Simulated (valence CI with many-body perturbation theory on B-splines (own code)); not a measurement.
## Rf21+: electric-dipole lines

Computed by relativistic CI+MBPT: five valence electrons over a frozen Dirac-Fock core [Xe] 4f14 5d10, radial functions for each j: 7 s, 7 p, 7 d, 7 f, 4 g, 2 h, with the one-electron correlation potential Σ1 (screened to all orders), the two-electron term Σ2, the three-electron term Σ3, Breit, model QED; selected single and double excitations, second order for the rest, scaled by the run's own slope (own B-spline code, finite nucleus).

No measured levels were compared; by estimate terms of the open shell hold to a few per cent of their energy, and close levels can change places. Core correlation moves these levels by up to 18000 cm⁻¹, and in measured spectra 5 to 20 % of such shifts remained as error; rates that hang on mixing are uncertain with them. Among the levels kept, up to 510 cm⁻¹ of a level comes from second order outside the variational space, and about a tenth of that is noise between levels of different J, which matters for small intervals. The start configuration was taken from a lighter ion of the sequence.

Lines 51 to 100 of 132 in falling wavelength, among levels below 172670 cm⁻¹, chosen from the strongest by gf and those to the six lowest levels. Wavelengths and rates use the calculated energies, so an error of 2000 cm⁻¹ moves a line at 1454 Å by 2.9 % and its rate by three times that or more. Electric multipoles are in the length gauge, E1 and E2 with the static RPA response of the core. Weak lines are less certain than strong ones. Lines between different terms over intervals too small for the method are left out, as are lines whose strength nearly cancels. The highest levels of a list are the least certain.

Levels are named by their leading jj configuration (3d3/2^4 stands for four electrons in 3d with j = 3/2), which in mixed levels can hold well under half, so a name can repeat and another be missing. Letters in brackets count levels of one name in rising energy.

```tsv
λ vac (Å)	Upper	Lower	A (s⁻¹)	S (a.u.) with core polarisation	S without
1454	(5f5/2^3 5f7/2 6s) J=9/2	(5f5/2 5f7/2^2 6s^2) J=9/2 [b]	4.36e+02	6.61e-06	9.63e-06
1433	(5f5/2^4 6s) J=9/2	(5f5/2^2 5f7/2 6s^2) J=9/2 [b]	4.75e+03	6.89e-05	1.01e-04
1406	(5f5/2^4 6s) J=5/2	(5f5/2 5f7/2^2 6s^2) J=7/2 [a]	2.83e+03	2.33e-05	3.42e-05
1403	(5f5/2^3 5f7/2 6s) J=13/2	(5f5/2 5f7/2^2 6s^2) J=11/2 [b]	3.92e+02	7.46e-06	1.11e-05
1396	(5f5/2^4 6s) J=7/2	(5f5/2^2 5f7/2 6s^2) J=7/2 [b]	1.70e+03	1.82e-05	2.67e-05
1368	(5f5/2^3 5f7/2 6s) J=3/2	(5f5/2 5f7/2^2 6s^2) J=1/2	4.08e+04	2.06e-04	3.02e-04
1357	(5f5/2^3 5f7/2 6s) J=7/2	(5f5/2 5f7/2^2 6s^2) J=7/2 [b]	1.24e+04	1.22e-04	1.77e-04
1353	(5f5/2^4 6s) J=9/2	(5f5/2^2 5f7/2 6s^2) J=11/2 [b]	1.23e+03	1.50e-05	2.20e-05
1344	(5f5/2^3 5f7/2 6s) J=7/2	(5f5/2 5f7/2^2 6s^2) J=9/2 [b]	2.01e+02	1.93e-06	2.87e-06
1302	(5f5/2^3 5f7/2 6s) J=11/2	(5f5/2 5f7/2^2 6s^2) J=9/2 [a]	8.26e+03	1.08e-04	1.57e-04
1296	(5f5/2^3 5f7/2 6s) J=7/2	(5f5/2 5f7/2^2 6s^2) J=5/2 [a]	3.30e+04	2.83e-04	4.15e-04
1285	(5f5/2^3 5f7/2 6s) J=3/2	(5f5/2 5f7/2^2 6s^2) J=5/2 [a]	1.35e+04	5.66e-05	8.29e-05
1263	(5f5/2^3 5f7/2 6s) J=9/2	(5f5/2 5f7/2^2 6s^2) J=11/2 [a]	2.01e+02	2.00e-06	2.88e-06
1262	(5f5/2^4 6s) J=7/2	(5f5/2^2 5f7/2 6s^2) J=7/2 [a]	2.88e+04	2.28e-04	3.34e-04
1229	(5f5/2^4 6s) J=7/2	(5f5/2^2 5f7/2 6s^2) J=5/2 [a]	2.61e+03	1.91e-05	2.71e-05
1227	(5f5/2^3 5f7/2 6s) J=9/2	(5f5/2 5f7/2^2 6s^2) J=7/2 [a]	2.25e+03	2.05e-05	3.00e-05
1219	(5f5/2^4 6s) J=9/2	(5f5/2^2 5f7/2 6s^2) J=7/2 [b]	1.82e+03	1.63e-05	2.46e-05
1195	(5f5/2^3 5f7/2 6s) J=9/2	(5f5/2 5f7/2^2 6s^2) J=9/2 [a]	1.44e+04	1.21e-04	1.76e-04
1190	(5f5/2^3 5f7/2 6s) J=13/2	(5f5/2 5f7/2^2 6s^2) J=11/2 [a]	5.52e+04	6.44e-04	9.42e-04
1183	(5f5/2^3 5f7/2 6s) J=3/2	(5f5/2 5f7/2^2 6s^2) J=3/2 [a]	3.52e+03	1.15e-05	1.65e-05
1173	(5f5/2^4 6s) J=3/2	(5f5/2^2 5f7/2 6s^2) J=1/2	8.83e+04	2.81e-04	4.10e-04
1172	(5f5/2^4 6s) J=3/2	(5f5/2^2 5f7/2 6s^2) J=3/2 [b]	6.13e+04	1.95e-04	2.84e-04
1158	(5f5/2^3 5f7/2 6s) J=11/2	(5f5/2 5f7/2^2 6s^2) J=13/2 [a]	1.65e+02	1.52e-06	2.29e-06
1158	(5f5/2^3 5f7/2 6s) J=13/2	(5f5/2 5f7/2^2 6s^2) J=15/2	5.39e+02	5.78e-06	8.64e-06
1148	(5f5/2^3 5f7/2 6s) J=7/2	(5f5/2 5f7/2^2 6s^2) J=7/2 [a]	1.09e+04	6.51e-05	9.45e-05
1142	(5f5/2^4 6s) J=7/2	(5f5/2^2 5f7/2 6s^2) J=9/2 [a]	1.04e+04	6.09e-05	8.90e-05
1137	(5f5/2^3 5f7/2 6s) J=11/2	(5f5/2^2 5f7/2 6s^2) J=9/2 [b]	2.96e+03	2.58e-05	3.84e-05
1129	(5f5/2^4 6s) J=5/2	(5f5/2^2 5f7/2 6s^2) J=5/2 [b]	1.30e+05	5.54e-04	8.08e-04
1125	(5f5/2^4 6s) J=5/2	(5f5/2^2 5f7/2 6s^2) J=3/2 [b]	4.43e+05	1.87e-03	2.73e-03
1120	(5f5/2^3 5f7/2 6s) J=7/2	(5f5/2 5f7/2^2 6s^2) J=9/2 [a]	4.96e+03	2.75e-05	3.99e-05
1115	(5f5/2^4 6s) J=9/2	(5f5/2^2 5f7/2 6s^2) J=7/2 [a]	1.13e+05	7.74e-04	1.13e-03
1086	(5f5/2^3 5f7/2 6s) J=11/2	(5f5/2^2 5f7/2 6s^2) J=11/2 [b]	1.70e+04	1.29e-04	1.89e-04
1054	(5f5/2^3 5f7/2 6s) J=9/2	(5f5/2^2 5f7/2 6s^2) J=9/2 [b]	3.25e+04	1.88e-04	2.75e-04
1034	(5f5/2^4 6s) J=5/2	(5f5/2^2 5f7/2 6s^2) J=7/2 [b]	4.70e+04	1.54e-04	2.24e-04
1030	(5f5/2^4 6s) J=7/2	(5f5/2^3 6s^2) J=5/2	2.03e+02	8.76e-07	1.54e-06
1020	(5f5/2^4 6s) J=9/2	(5f5/2^2 5f7/2 6s^2) J=9/2 [a]	7.67e+04	4.02e-04	5.89e-04
1020	(5f5/2^3 5f7/2 6s) J=13/2	(5f5/2 5f7/2^2 6s^2) J=13/2 [a]	2.00e+04	1.46e-04	2.13e-04
1011	(5f5/2^3 5f7/2 6s) J=9/2	(5f5/2^2 5f7/2 6s^2) J=11/2 [b]	4.28e+04	2.18e-04	3.22e-04
995.7	(5f5/2^3 5f7/2 6s) J=7/2	(5f5/2^2 5f7/2 6s^2) J=9/2 [b]	4.13e+02	1.61e-06	2.17e-06
993.4	(5f5/2^3 5f7/2 6s) J=1/2	(5f5/2^2 5f7/2 6s^2) J=1/2	2.78e+05	2.69e-04	3.91e-04
992.6	(5f5/2^3 5f7/2 6s) J=1/2	(5f5/2^2 5f7/2 6s^2) J=3/2 [b]	1.30e+05	1.25e-04	1.81e-04
971.6	(5f5/2^4 6s) J=3/2	(5f5/2^2 5f7/2 6s^2) J=5/2 [a]	1.95e+05	3.52e-04	5.15e-04
970.0	(5f5/2^4 6s) J=3/2	(5f5/2^2 5f7/2 6s^2) J=3/2 [a]	3.76e+04	6.78e-05	9.98e-05
963.5	(5f5/2^3 5f7/2 6s) J=13/2	(5f5/2^2 5f7/2 6s^2) J=11/2 [b]	3.45e+03	2.13e-05	3.08e-05
958.4	(5f5/2^4 6s) J=5/2	(5f5/2^2 5f7/2 6s^2) J=7/2 [a]	2.53e+04	6.60e-05	9.67e-05
956.7	(5f5/2^3 5f7/2 6s) J=7/2	(5f5/2^2 5f7/2 6s^2) J=5/2 [b]	9.90e+04	3.42e-04	5.04e-04
950.4	(5f5/2^3 5f7/2 6s) J=3/2	(5f5/2^2 5f7/2 6s^2) J=5/2 [b]	3.24e+04	5.49e-05	7.95e-05
948.3	(5f5/2^3 5f7/2 6s) J=3/2	(5f5/2^2 5f7/2 6s^2) J=1/2	2.58e+05	4.35e-04	6.34e-04
947.6	(5f5/2^3 5f7/2 6s) J=3/2	(5f5/2^2 5f7/2 6s^2) J=3/2 [b]	1.46e+05	2.45e-04	3.57e-04
939.2	(5f5/2^4 6s) J=5/2	(5f5/2^2 5f7/2 6s^2) J=5/2 [a]	1.04e+04	2.55e-05	3.74e-05
```

Run time: the calculation behind this needed 23 min of wall time on one thread of Intel Xeon at 2.3 GHz. The host was shared with other jobs.
